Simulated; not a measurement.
Values are calculated unless marked as measured or tabulated.
Isoelectronic series with 58 electrons, each ion in its NIST ground configuration. Code: a radial shooting solver on a logarithmic mesh with Libxc functionals. Model: Dirac Kohn-Sham, PBE, spin-unpolarised, spherical densities, finite nucleus; open shells fill j = l - 1/2 first; Fermi nuclear charge, rms radius of each element as measured or else 0.836 A^(1/3) + 0.57 fm. Total energies (hartree) and mean radii <r> (bohr):

| ion | configuration | E (hartree) | 4f5/2 | 4d5/2 | 4d3/2 | 4p3/2 |
|---|---|---|---|---|---|---|
| Ce | [Xe] 4f1 5d1 6s2 | -8864.7740 | 1.100 | 0.7485 | 0.7388 | 0.6833 |
| Eu5+ | [Kr] 4d10 4f5 5s2 5p5 | -10845.7368 | 0.8066 | 0.6513 | 0.6413 | 0.6054 |
| Er10+ | [Kr] 4d10 4f10 5s2 | -13068.6039 | 0.6712 | 0.5812 | 0.5708 | 0.5460 |
| Ta15+ | [Kr] 4d10 4f11 5s1 | -15545.3019 | 0.5442 | 0.5131 | 0.5031 | 0.4906 |
| Pt20+ | [Kr] 4d10 4f12 | -18286.2338 | 0.4642 | 0.4586 | 0.4488 | 0.4442 |
| Bi25+ | [Kr] 4d10 4f12 | -21303.9551 | 0.4033 | 0.4123 | 0.4027 | 0.4037 |
| Ra30+ | [Kr] 4d10 4f12 | -24614.8839 | 0.3579 | 0.3744 | 0.3649 | 0.3695 |
| Np35+ | [Kr] 4d10 4f12 | -28241.2654 | 0.3223 | 0.3428 | 0.3332 | 0.3402 |
| Cf40+ | [Kr] 4d10 4f12 | -32209.1714 | 0.2935 | 0.3160 | 0.3064 | 0.3149 |
| Lr45+ | [Kr] 4d10 4f12 | -36552.7631 | 0.2696 | 0.2931 | 0.2833 | 0.2928 |

Time and hardware: 10 timed runs behind this took 0.09 to 0.13 s of wall time each (median 0.095 s), on one thread (processor not recorded).
